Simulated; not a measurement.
A set of 12 reactions (group exchange), with CCSD(T)/CBS values in kJ/mol:

```json
{"reaction": "`BC(C)(Cl)C=O` + `C[SiH2][SiH2]S` → `B[SiH](S)[SiH2]C` + `CC(Cl)C=O`", "ΔE": "39.3"}
{"reaction": "`C[O][Ga]([F])[Cl]` + `[GaH3]` → `C[O][Ga]([F])[GaH2]` + HCl", "ΔE": "46.5"}
{"reaction": "`F/C=N\\C[SeH]` + `B[SiH2][SiH3]` → `[SiH3][SiH2]B[SeH]` + `C/N=C\\F`", "ΔE": "-154.4"}
{"reaction": "`CNC(=N)[SiH3]` + `[OH][GeH2][O][SiH3]` → `[SiH3][O][GeH2][SiH3]` + `CNC(=N)O`", "ΔE": "43.8"}
{"reaction": "`C=C(C)C(C)(C)C` + CH₃OH → `C=C(C)CO` + `CC(C)C`", "ΔE": "-10.6"}
{"reaction": "`CSC[SiH3]` + `FB(F)[SiH3]` → `C[SiH2]B(F)F` + `[SiH3]CS`", "ΔE": "-43.8"}
{"reaction": "`[SiH3][CH2][InH][SiH3]` + `CBN` → `CB(N)C[SiH3]` + `[SiH3][InH2]`", "ΔE": "-8.2"}
{"reaction": "`F[Si](F)(F)O[SiH3]` + `FBF` → `FB(F)[Si](F)(F)F` + `O[SiH3]`", "ΔE": "173.7"}
{"reaction": "`[F][InH][CH2]BS` + `C=CNC` → `CNBS` + `C=C[CH2][InH][F]`", "ΔE": "-84.4"}
{"reaction": "`CCCCCC1CCCC1` + `CCC=O` → `CCCCC(=O)CC` + `CC1CCCC1`", "ΔE": "-30.6"}
{"reaction": "`F[Si](F)(F)O[SiH3]` + `Cl[SiH2]Cl` → `F[Si](F)(F)[SiH](Cl)Cl` + `O[SiH3]`", "ΔE": "157.2"}
{"reaction": "`F/C=N\\C[SeH]` + `C#CSC` → `CSC#C[SeH]` + `C/N=C\\F`", "ΔE": "-10.5"}
```

Program: an electronic-structure code. Geometries: PBE0-D4/def2-TZVP. ΔE: electronic, gas phase. CBS: MP2 limit from def2 TZ/QZ plus the TZ coupled-cluster correction, frozen cores. This one scheme is used for every species. Double bonds are as drawn, so ΔE can hold a change between cis and trans. DFT in def2-TZVPP. B3LYP here is the variant with VWN-RPA as its local correlation; programs differ in this. def2 core potentials past Kr. For Ga, Ge, In, Se outer-core shells are correlated without core-valence functions, which leaves a few kJ/mol of doubt a bond. Scalar relativity is left out up to krypton. One conformer a species, not always the lowest. Close contacts that the SMILES don't draw, and that count in the energies: Cl···B 2.09 Å in `BC(C)(Cl)C=O`.

(1) Give the mean, mean absolute and largest difference (level minus CCSD(T)/CBS, kJ/mol) for: PBE-D4, PBE0-D4, B3LYP-D4, ωB97M-V, r2SCAN, PBE0, B3LYP, HF/def2-TZVPP, SCS-MP2/def2-TZVPP, HF/def2-QZVPP, MP2/def2-QZVPP, HF/CBS(def2), MP2/CBS(def2), CCSD/CBS(def2). (Estimate.)

The largest T1 diagnostic in the set is 0.015, for `[F][InH][CH2]BS` (customary mark 0.02).

CCSD(T)/CBS is a level of theory with its own doubt, and the functionals carry their triple-zeta basis error, so these figures describe this set and don't rank the functionals.

Results:

(1) The program gave:
```
             level  mean  mean absolute  largest
            PBE-D4  -9.8           12.6    -36.9
           PBE0-D4  -7.2            8.7    -20.9
          B3LYP-D4  -4.4            5.2     -9.8
           ωB97M-V  -1.4            4.4    -11.2
            r2SCAN  -4.2            7.6    -12.9
              PBE0  -8.1            9.1    -22.2
             B3LYP  -6.0            6.8    -21.4
     HF/def2-TZVPP   1.0           16.9     34.4
SCS-MP2/def2-TZVPP   3.1            4.7     12.6
     HF/def2-QZVPP   1.9           17.3     37.5
    MP2/def2-QZVPP   3.7            4.5     10.3
      HF/CBS(def2)   2.0           17.3     38.0
     MP2/CBS(def2)   3.4            4.2      9.7
    CCSD/CBS(def2)  -0.3            2.7      5.7
```

Wall times of runs on species here (2 to 30 atoms): PBE-D4/def2-TZVPP single point (44 runs), 0.25 to 8.5 s each on 2 to 4 threads, plus one NVIDIA H100 GPU for 5 of the runs; B3LYP-D4/def2-TZVPP single point (44 runs), 0.25 to 13 s each on 2 to 4 threads, plus one NVIDIA H100 GPU for 5 of the runs; wB97M-V/def2-TZVPP single point (44 runs), 0.8 to 25 s each on 2 to 4 threads, plus one NVIDIA H100 GPU for 5 of the runs; MP2/def2-QZVPP single point (40 runs), 4.3 to 44 s each on 2 to 4 threads, plus one NVIDIA H100 GPU for 6 of the runs; CCSD(T)/def2-QZVPP single point (4 runs), 0.95 to 87 s each on 2 threads; PBE0-D4/def2-TZVP vibrational analysis (34 runs), 1.5 s to 4.4 min each on 2 to 4 threads, plus one NVIDIA H100 GPU for 2 of the runs. They ran on various AMD EPYC, Arm Neoverse and Intel Xeon processors (where recorded). Some hosts and some GPUs were shared with other jobs. The program was a development build.
